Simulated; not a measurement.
Molecule: 2,2-difluorooxete, C$_{3}$H$_{2}$F$_{2}$O, charge 0, multiplicity 1. SMILES: FC1(F)C=CO1
Geometry from a B3LYP-D3(BJ)/def2-TZVP optimisation:
```xyz
8

F     -1.2427     0.4578    -0.8436
C     -0.3406     0.0812     0.0691
F     -1.0124    -0.2870     1.1654
C      0.9102     0.9143     0.2346
C      1.5609    -0.1447    -0.2326
O      0.4777    -1.0108    -0.4295
H      1.1268     1.9077     0.5781
H      2.5640    -0.4637    -0.4658
```
Charge 0, spin multiplicity 1.

Wanted: atomisation energy, in kcal/mol. Terms: UHF or UKS for open shells; no dispersion term unless named; atomisation electronic, to ground-state atoms; no spin-orbit coupling; non-relativistic; 6-31G* and kin with 6d, 5d where marked; frozen cores in correlated levels. Basis-set limits of correlation are two-point, X^-3; Hartree-Fock from the larger set. The bracket is a focal-point correction in the basis named. First-principles rows: single points at B3LYP-D3(BJ) geometries.

```csv
species,coefficient,"E at B3LYP/6-31G*, Eh","E at B3LYP/def2-TZVPD, Eh"
FC1(F)C=CO1,-1,-390.34690,-390.52633
C atom,+3,-37.84628,-37.85953
F atom,+2,-99.71553,-99.77110
H atom,+2,-0.50027,-0.50215
O atom,+1,-75.06062,-75.09698
```

Coupled cluster is a level with limits of its own, used here on species with T1 under 0.025 (0.045 for open shells) and stable references: RI-MP2/CBS(aug-cc-pVTZ,aug-cc-pVQZ)+[CCSD(T)-MP2]/aug-cc-pVTZ. Value to compare with, RI-MP2/CBS(aug-cc-pVTZ,aug-cc-pVQZ)+[CCSD(T)-MP2]/aug-cc-pVTZ: 829.0 kcal/mol. 1 Eh = 627.5095 kcal/mol.

**Question.** Work the quantity out at each level, and compare with RI-MP2/CBS(aug-cc-pVTZ,aug-cc-pVQZ)+[CCSD(T)-MP2]/aug-cc-pVTZ.

**Answer.** 
- B3LYP/6-31G*: the sum of coefficient times E is 1.31584 Eh, or 825.70 kcal/mol. Result: 825.7 kcal/mol. Its difference against RI-MP2/CBS(aug-cc-pVTZ,aug-cc-pVQZ)+[CCSD(T)-MP2]/aug-cc-pVTZ is -3.3 kcal/mol.
- B3LYP/def2-TZVPD: the sum of coefficient times E is 1.30426 Eh, or 818.44 kcal/mol. Result: 818.4 kcal/mol. Its difference against RI-MP2/CBS(aug-cc-pVTZ,aug-cc-pVQZ)+[CCSD(T)-MP2]/aug-cc-pVTZ is -10.6 kcal/mol.
